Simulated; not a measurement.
A structure relaxed at r2SCAN-D4/def2-SVP, charge 0, singlet:

```xyz
20

Cu    1.592   -0.356   -0.075
N    -0.007    0.256   -1.069
C    -0.549    0.703   -2.318
C    -0.735    0.160    0.043
C    -2.200    0.495    0.088
N    -0.016   -0.266    1.080
C    -0.547   -0.470    2.396
H    -1.405    0.089   -2.670
H     0.226    0.645   -3.097
H    -0.900    1.756   -2.294
H    -2.767   -0.189   -0.566
H    -2.372    1.515   -0.293
H    -2.612    0.424    1.104
H     0.255   -0.830    3.058
H    -1.355   -1.230    2.433
H    -0.949    0.456    2.859
C     3.365   -0.892    0.454
C     3.372   -0.593   -0.773
H     3.794   -1.221    1.395
H     3.811   -0.454   -1.756
```

(1) Give its formula, name or SMILES.

(2) Summarise the bond lengths by kind (pairs closer than 1.2 times the sum of covalent radii, bridged metal pairs left out).

Answers

(1) Cu(amdMe)(C2H2) (C6H11CuN2).

(2) 4 × C–N 1.33 to 1.43 Å; 2 × C–C 1.26 to 1.50 Å; 2 × Cu–N 1.98 Å; 2 × C–Cu 1.93 Å; 11 × C–H 1.09 to 1.11 Å. The metal has 4 neighbours: N 1.98 Å, N 1.98 Å, C 1.93 Å, C 1.93 Å.

The restricted singlet is unstable towards broken spin symmetry in Hartree–Fock (as tested in another run); at r2SCAN-D4/def2-SVP this wasn't settled. The relaxation made no stability test and no search for a lower SCF solution.

Cost: the r2SCAN-D4/def2-SVP relaxation behind this (20 atoms in its input) took 65 s of wall time on 4 threads of Arm Neoverse V1. Launch command: `dft run in.yaml --threads 4 --pin off --events-out ev --progress --plain --max-ram 4787MiB`. The host was shared, and the program was a development build.
